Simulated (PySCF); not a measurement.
H$_{2}$Cl$_{2}$GaN (SMILES [NH2][Ga]([Cl])[Cl]), singlet, geometry from GFN2-xTB (such geometries of metal compounds can be far from the true shape); M062X/6-31G, IEF-PCM(toluene) (PySCF).

Here is a job for PySCF.
```python
from pyscf import gto, scf, dft, solvent

mol = gto.M(
    atom='''
Ga    0.18388388   -0.07783432    0.10298981
Cl   -1.46050093   -1.33441155   -0.09779751
Cl    0.22390943    1.83572057   -0.70941950
N     1.58807464   -0.62117238    1.15393308
H     2.48671077   -0.15761541    1.08675103
H     1.71842206   -1.60356753    1.36572240
''',
    basis='6-31g',
    verbose=4,
)

mf = dft.RKS(mol)
mf.xc = 'm062x'
mf = mf.PCM()
mf.with_solvent.method = 'IEF-PCM'
mf.with_solvent.eps = 2.3741
mf.with_solvent.lebedev_order = 41
mf.kernel()
```

What the program printed (banner, timings and long lists left out):

```
PySCF version 2.14.0

[INPUT] verbose = 4
[INPUT] num. atoms = 6
[INPUT] num. electrons = 74
[INPUT] charge = 0
[INPUT] spin (= nelec alpha-beta = 2S) = 0
[INPUT] symmetry False subgroup None
[INPUT] Mole.unit = angstrom
[INPUT] Symbol           X                Y                Z      unit          X                Y                Z       unit  Magmom
[INPUT]  1 Ga     0.183883880000  -0.077834320000   0.102989810000 AA    0.347490171922  -0.147085547892   0.194622534521 Bohr   0.0
[INPUT]  2 Cl    -1.460500930000  -1.334411550000  -0.097797510000 AA   -2.759946762373  -2.521672366956  -0.184810509564 Bohr   0.0
[INPUT]  3 Cl     0.223909430000   1.835720570000  -0.709419500000 AA    0.423127499407   3.469009118530  -1.340608562426 Bohr   0.0
[INPUT]  4 N      1.588074640000  -0.621172380000   1.153933080000 AA    3.001026134967  -1.173845674344   2.180617487276 Bohr   0.0
[INPUT]  5 H      2.486710770000  -0.157615410000   1.086751030000 AA    4.699202306306  -0.297849957911   2.053661812289 Bohr   0.0
[INPUT]  6 H      1.718422060000  -1.603567530000   1.365722400000 AA    3.247347059811  -3.030303453945   2.580841298184 Bohr   0.0

nuclear repulsion = 440.18189177376
number of shells = 34
number of NR pGTOs = 212
number of NR cGTOs = 66
basis = 6-31g
ecp = {}

******** <class 'pyscf.solvent._attach_solvent.PCMRKS'> ********
method = PCMRKS
initial guess = minao
damping factor = 0
level_shift factor = 0
DIIS = <class 'pyscf.scf.diis.CDIIS'>
diis_start_cycle = 1
diis_space = 8
diis_damp = 0
SCF conv_tol = 1e-09
SCF conv_tol_grad = None
SCF max_cycles = 50
direct_scf = True
direct_scf_tol = 1e-13
XC library pyscf.dft.libxc version 7.1.2
    S. Lehtola, C. Steigemann, M. J. T. Oliveira, and M. A. L. Marques,  SoftwareX 7, 1–5 (2018)
XC functionals = m062x
    Y. Zhao and D. G. Truhlar,  Theor. Chem. Acc. 120, 215 (2008)
    Y. Zhao and D. G. Truhlar,  Theor. Chem. Acc. 120, 215 (2008)
radial grids:
    Treutler-Ahlrichs [JCP 102, 346 (1995); DOI:10.1063/1.469408] (M4) radial grids

becke partition: Becke, JCP 88, 2547 (1988); DOI:10.1063/1.454033
pruning grids: <function nwchem_prune>
grids dens level: 3
symmetrized grids: False
atomic radii adjust function: <function treutler_atomic_radii_adjust>
small_rho_cutoff = 0
******** <class 'pyscf.solvent.pcm.PCM'> (In testing) ********

WARN: PCM is an experimental feature. It is still in testing.
Features and APIs may be changed in the future.

lebedev_order = 41 (590 grids per sphere)
eps = 2.3741
frozen = False
Set gradient conv threshold to 3.16228e-05
Initial guess from minao.
tot grids = 92184
PCM E_diel = -0.000385545831674663
Solvent Energy = -0.000385545831674663
init E= -2900.66455166759
  HOMO = -0.310266631391139  LUMO = -0.049132319902121  gap/eV = 7.10583
PCM E_diel = -0.012282616556554
Solvent Energy = -0.012282616556554
cycle= 1 E= -2900.80121435633  delta_E= -0.137  |g|= 0.436  |ddm|= 2.64
  HOMO = -0.283125855298805  LUMO = -0.0263210249160699  gap/eV = 6.98802
PCM E_diel = -0.00539253087506218
Solvent Energy = -0.00539253087506218
cycle= 2 E= -2900.81204467535  delta_E= -0.0108  |g|= 0.456  |ddm|= 1.25
  HOMO = -0.347820212958265  LUMO = -0.0213858897478922  gap/eV = 8.88273
PCM E_diel = -0.00685944505332102
Solvent Energy = -0.00685944505332102
cycle= 3 E= -2900.86468298077  delta_E= -0.0526  |g|= 0.0705  |ddm|=  0.5
  HOMO = -0.33420196893565  LUMO = -0.0173181733531989  gap/eV = 8.62285
PCM E_diel = -0.00725126957366463
Solvent Energy = -0.00725126957366463
cycle= 4 E= -2900.86582081308  delta_E= -0.00114  |g|= 0.0143  |ddm|= 0.0872
  HOMO = -0.335321046529425  LUMO = -0.0162238329730178  gap/eV = 8.68308
PCM E_diel = -0.00719690813805136
Solvent Energy = -0.00719690813805136
cycle= 5 E= -2900.86588838934  delta_E= -6.76e-05  |g|= 0.00408  |ddm|= 0.023
  HOMO = -0.334980325487273  LUMO = -0.016270334629978  gap/eV = 8.67254
PCM E_diel = -0.00720978914885466
Solvent Energy = -0.00720978914885466
cycle= 6 E= -2900.86589217042  delta_E= -3.78e-06  |g|= 0.00157  |ddm|= 0.00507
  HOMO = -0.33519760878889  LUMO = -0.0163967040844994  gap/eV = 8.67501
PCM E_diel = -0.00720796874010446
Solvent Energy = -0.00720796874010446
cycle= 7 E= -2900.86589279327  delta_E= -6.23e-07  |g|= 0.000241  |ddm|= 0.0023
  HOMO = -0.33518125579891  LUMO = -0.016340746480163  gap/eV = 8.67609
PCM E_diel = -0.00720987505509476
Solvent Energy = -0.00720987505509476
cycle= 8 E= -2900.86589282641  delta_E= -3.31e-08  |g|= 3.62e-05  |ddm|= 0.000733
  HOMO = -0.335179947460543  LUMO = -0.0163487835986937  gap/eV = 8.67584
PCM E_diel = -0.0072097359963237
Solvent Energy = -0.0072097359963237
cycle= 9 E= -2900.86589282793  delta_E= -1.52e-09  |g|= 6.34e-06  |ddm|= 0.000149
  HOMO = -0.335179597417015  LUMO = -0.0163479783473823  gap/eV = 8.67585
PCM E_diel = -0.00720974260252595
Solvent Energy = -0.00720974260252595
cycle= 10 E= -2900.86589282797  delta_E= -3.96e-11  |g|= 7.9e-07  |ddm|= 2.83e-05
  HOMO = -0.335179585827393  LUMO = -0.0163480613221956  gap/eV = 8.67585
PCM E_diel = -0.00720973645867946
Solvent Energy = -0.00720973645867946
Extra cycle  E= -2900.86589282796  delta_E= 5.46e-12  |g|= 2.94e-07  |ddm|= 2.75e-06
converged SCF energy = -2900.86589282796
```
